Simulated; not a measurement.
The gradient vanishes at this geometry of W(O)2F2.

```xyz
5

W      0.1431    -0.0326     0.0474
O      1.4111    -0.4076    -1.0027
O      0.7098    -0.0678     1.8409
F     -0.8312     1.4714    -0.5132
F     -1.4326    -0.9635    -0.3722
```
Charge 0, spin multiplicity 3.

Task: A frequency calculation with PBE0/def2-TZVP with def2 ECPs, unrestricted follows. What does it show?

Result: First-order saddle, 121i cm⁻¹. Harmonic wavenumbers (cm⁻¹): 121i, 173, 175, 231, 262, 617 (the lowest ones). The lowest imaginary mode moves mainly O2, F4, F5, O3. Stepping along it and relaxing lowers the energy by 5.01 kcal/mol: the bonds are kept (that point against this one: O–W 1.73/1.83 against 1.69/1.88 Å; sorted bond angles differing by up to 21°, perhaps another electronic state), and the point group is then C1 (minimum). At the final point <S²> = 2.03. Spin–orbit coupling is left out, which matters for heavy atoms. The multiplicity was held at 3; other spin states were not compared, and one may lie lower.
